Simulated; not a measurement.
A set of 12 reactions (group exchange), with CCSD(T)/CBS values in kJ/mol:

| reaction | ΔE |
| --- | --- |
| `BS[SiH2][SiH2]C` + `F/C=C/F` → `C[SiH2]/C(F)=C\F` + `BS[SiH3]` | 0.7 |
| `[CH3][GeH2][TeH]` + `COCF` → `COC(F)[TeH]` + `[CH3][GeH3]` | 121.5 |
| `C[Se][AlH][BH]S` + `CB[SiH3]` → `CB([SiH3])BS` + `C[Se][AlH2]` | -16.2 |
| `C[SiH2]BBr` + `NC=O` → `C[SiH2]C(N)=O` + `BBr` | -2.9 |
| `CCCCC(=O)O` + `CF` → `CCCCF` + `CC(=O)O` | -13.1 |
| `BCC(C)=O` + `C[SiH](F)Cl` → `BC[SiH](F)Cl` + `CC(C)=O` | -9.4 |
| `C[SiH2][AlH][F]` + `C=CCl` → `C=[C](Cl)[AlH][F]` + `C[SiH3]` | -16.9 |
| `CC(O)[SeH]` + `C=[CH][GeH3]` → `C=[C]([GeH3])[SeH]` + `CCO` | -10.5 |
| `C[O][SnH2][S]C` + `C=C(O)C=N` → `C[O][SnH2][CH]=N` + `C=C(O)SC` | 137.6 |
| `O=CC[SiH](O)Cl` + `CCl` → `O[SiH](Cl)CCl` + `CC=O` | 7.0 |
| `[CH3][AlH][C]#N` + `C=N[SiH2][SbH2]` → `[CH3][AlH][SiH2][SbH2]` + `C=NC#N` | 131.7 |
| `N[AsH][SiH3]` + `N[SiH](F)Cl` → `N[Si](F)([SiH3])Cl` + `N[AsH2]` | 34.9 |

Calculated with an electronic-structure code (gas phase, PBE0-D4/def2-TZVP geometries, no zero-point term in ΔE). CBS: MP2 limit from def2 TZ/QZ plus the TZ coupled-cluster correction, frozen cores. This one scheme is used for every species. Double bonds are as drawn, so ΔE can hold a change between cis and trans. Functionals use def2-TZVPP. B3LYP here is the variant with VWN-RPA as its local correlation; programs differ in this. Elements past krypton have def2 core potentials. For As, Br, Ge, Sb, Se, Sn, Te outer-core shells are correlated without core-valence functions, which leaves a few kJ/mol of doubt a bond. Scalar relativity is left out up to krypton. One conformer a species, not always the lowest.

Give the mean, mean absolute and largest difference (level minus CCSD(T)/CBS, kJ/mol) for: PBE-D4, PBE0-D4, B3LYP-D4, ωB97M-V, B2PLYP, PBE0, B3LYP, HF/def2-TZVPP, SCS-MP2/def2-TZVPP, CCSD/def2-TZVPP, CCSD(T)/def2-TZVPP, MP2/def2-QZVPP, HF/CBS(def2), CCSD/CBS(def2). (An estimate is asked.)

The calculation gave: 
```
             level  mean  mean absolute  largest
            PBE-D4  -3.7            8.9    -48.5
           PBE0-D4  -1.0            7.3    -35.5
          B3LYP-D4  -1.9            2.4     -8.7
           ωB97M-V  -1.7            2.4     -5.5
            B2PLYP  -1.0            2.0     -4.8
              PBE0  -0.9            7.1    -33.1
             B3LYP  -1.5            2.5     -7.3
     HF/def2-TZVPP   4.4            8.3     37.3
SCS-MP2/def2-TZVPP  -0.3            3.9     14.0
   CCSD/def2-TZVPP   0.4            1.5      6.2
CCSD(T)/def2-TZVPP  -0.7            1.1     -4.1
    MP2/def2-QZVPP   0.2            4.0      8.5
      HF/CBS(def2)   4.4            8.6     39.4
    CCSD/CBS(def2)   1.2            1.6      8.4
```

The largest T1 diagnostic in the set is 0.016, for `C=NC#N` (customary mark 0.02).

CCSD(T)/CBS is a level of theory with its own doubt, and the functionals carry their triple-zeta basis error, so these figures describe this set and don't rank the functionals.

Wall-clock times of runs on species here (4 to 17 atoms): PBE-D4/def2-TZVPP single point (48 runs), 0.35 to 7 s each on 2 to 4 threads, plus one NVIDIA H100 GPU for 2 of the runs; B3LYP-D4/def2-TZVPP single point (48 runs), 0.4 to 12 s each on 2 to 4 threads, plus one NVIDIA H100 GPU for 2 of the runs; wB97M-V/def2-TZVPP single point (48 runs), 0.9 to 21 s each on 2 to 4 threads, plus one NVIDIA H100 GPU for 2 of the runs; MP2/def2-QZVPP single point (39 runs), 4.3 to 56 s each on 2 to 4 threads, plus one NVIDIA H100 GPU for 2 of the runs; PBE0-D4/def2-TZVP relaxation (48 runs), 1.9 s to 3.8 min each on 2 to 4 threads, plus one NVIDIA H100 GPU for 2 of the runs; CCSD(T)/def2-TZVPP single point (48 runs), 1.5 s to 10 min each on 2 to 4 threads, plus one NVIDIA H100 GPU for 4 of the runs. They ran on various AMD EPYC, Arm Neoverse and Intel Xeon processors (where recorded). Some hosts and some GPUs were shared, and the program was a development build.
